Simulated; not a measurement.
H3NOSi, SMILES `N[Si]O` (lower singlet) (charge 0, multiplicity 1). This singlet lies 2.60 eV below the relaxed triplet at the level frozen-core CCSD(T)/cc-pVTZ.

Cartesian coordinates (Å):
SMILES: [Si](N)O
```xyz
6

N      0.9222     0.1058     0.1619
Si    -0.1833    -1.1938     0.3484
O     -1.6525    -0.4393     0.2299
H      1.9156    -0.0660     0.1927
H      0.7191     1.0847     0.0159
H     -1.7211     0.5086     0.0894
```
Charge 0, multiplicity 1.

Give the natural occupations of the active orbitals, the CASSCF energy and the corrected energy for frozen-core SC-NEVPT2@CASSCF(2e,2o)/cc-pVTZ // PBE0-D3(BJ)/def2-TZVP.


```yaml
natural_occupations: 1.93, 0.07
CASSCF energy: -420.1286 Ha
corrected_energy: -420.6664 Ha
```
